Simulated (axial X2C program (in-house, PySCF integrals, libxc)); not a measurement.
Ω levels of MdI⁺ from open-shell CI on f12 s1

Computed with an in-house all-electron X2C program for linear molecules (integrals from PySCF): two-component X2C with atomic mean-field Coulomb and Gaunt terms, basis Md dyall-v3z, I dyall-v3z (cores contracted in-house). Orbitals come from Hartree–Fock averaged over the configuration Md f12 s1; CI then distributes these electrons over the f, s shells of Md.

R = 2.782 Å (near the minimum of the configuration average).

Active spinors (ω > 0):

| shell | ω | ε (eV) | character |
| --- | --- | --- | --- |
| f | 5/2 | -24.86 | 100% Md f |
| f | 3/2 | -24.74 | 100% Md f |
| f | 1/2 | -24.54 | 98% Md f |
| f | 7/2 | -22.57 | 100% Md f |
| f | 5/2 | -22.50 | 100% Md f |
| f | 3/2 | -22.39 | 99% Md f |
| f | 1/2 | -22.33 | 99% Md f |
| s | 1/2 | -9.07 | 69% Md s, 15% Md d, 11% Md p |

Lowest levels of this model:

| Ω | energy (cm⁻¹) | g∥ | configuration |
| --- | --- | --- | --- |
| 1/2 | 0 | 1.25 | 100% f12 s1 |
| 3/2 | 59 | 3.74 | 100% f12 s1 |
| 5/2 | 176 | 6.23 | 100% f12 s1 |
| 7/2 | 354 | 8.71 | 100% f12 s1 |
| 9/2 | 609 | 11.18 | 100% f12 s1 |
| 11/2 | 986 | 13.60 | 100% f12 s1 |
| 1/2 | 1204 | 1.09 | 100% f12 s1 |
| 3/2 | 1291 | 3.27 | 100% f12 s1 |
| 5/2 | 1471 | 5.45 | 100% f12 s1 |
| 13/2 | 1591 | 15.94 | 100% f12 s1 |
| 7/2 | 1749 | 7.64 | 100% f12 s1 |
| 9/2 | 2103 | 9.82 | 100% f12 s1 |
| 11/2 | 2491 | 12.03 | 100% f12 s1 |
| 9/2 | 5010 | 11.20 | 100% f12 s1 |
| 7/2 | 5051 | 8.51 | 100% f12 s1 |
| 5/2 | 5185 | 5.90 | 100% f12 s1 |
| 3/2 | 5348 | 3.43 | 100% f12 s1 |
| 1/2 | 5462 | 1.12 | 100% f12 s1 |
| 7/2 | 5766 | 7.49 | 100% f12 s1 |
| 5/2 | 5820 | 5.47 | 100% f12 s1 |
| 3/2 | 5975 | 3.39 | 100% f12 s1 |
| 1/2 | 6084 | 1.15 | 100% f12 s1 |
| 9/2 | 16302 | 10.25 | 100% f12 s1 |
| 11/2 | 16828 | 12.28 | 100% f12 s1 |

g∥ is the magnitude of 2⟨Lz + ge Sz⟩ for the +Ω component.

Task: From Ω and g∥ of the lowest level, whose 2⟨Lz + ge Sz⟩ is positive, find ⟨Sz⟩ and ⟨Lz⟩ (ge = 2.0023).

Result: Ω = ⟨Lz⟩ + ⟨Sz⟩ = 1/2 and ⟨Lz⟩ + ge⟨Sz⟩ = 0.625, so ⟨Sz⟩ = 0.12 and ⟨Lz⟩ = 0.38.

Occupations of the active spinors in the lowest level by ω, shell by shell in order of energy: -7/2: 0.99; -5/2: 1.00 0.78; -3/2: 0.99 0.40; -1/2: 0.97 0.85 0.45; 1/2: 0.98 0.60 0.55; 3/2: 0.99 0.52; 5/2: 1.00 0.92; 7/2: 1.00. The leading determinant has weight 0.32 among 67.

This point took 3.3 s on 1 thread of AMD EPYC 9R45 96-Core Processor (Zen 5), with other jobs on the host.

There is no dynamic correlation: spin–orbit spacings and, for f shells, spacings inside one term are the most reliable numbers, splittings between terms come out too wide, and energies between configurations are not reliable, so the lowest level need not be the ground state of the molecule. At most 4 roots were kept for each Ω > 0 (twice that for Ω = 0) within 2.2 eV of the lowest, so higher up levels can be missing between those listed; levels with Ω > 0 are doubly degenerate and listed once, Ω = 0 levels singly.
